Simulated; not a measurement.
Cl+, 16 electrons, occupied as [Ne] 3s2 3p4. Method: non-relativistic Kohn-Sham, TPSS, spin-polarised, spherical densities, point nucleus; open shells are filled with parallel spins first; meta-GGA in the generalised Kohn-Sham scheme; computed with a radial shooting solver on a logarithmic mesh with Libxc functionals.

Unscreened Slater integrals over Kohn-Sham orbitals (hartree). They are taken over the spin-up orbitals.

F0(3p,3p): 0.53561
F2(3p,3p): 0.27031
F0(3p,3s): 0.56712
G1(3p,3s): 0.37646
F0(3p,2p): 0.73031
F2(3p,2p): 0.12288
G0(3p,2p): 0.048518
G2(3p,2p): 0.048538
F0(3s,3s): 0.60472
F0(3s,2p): 0.80352
G1(3s,2p): 0.058778
F0(2p,2p): 2.2516
F2(2p,2p): 1.0456

Derived for the open shells (J is the average intra-shell exchange parameter used in DFT+U). 3p: J = F2/5 = 0.05406 hartree; in LS coupling 1D lies 6 F2/25 = 0.06487 hartree above 3P.

Cost: the run behind this needed 0.11 s of wall time on one thread (processor not recorded).
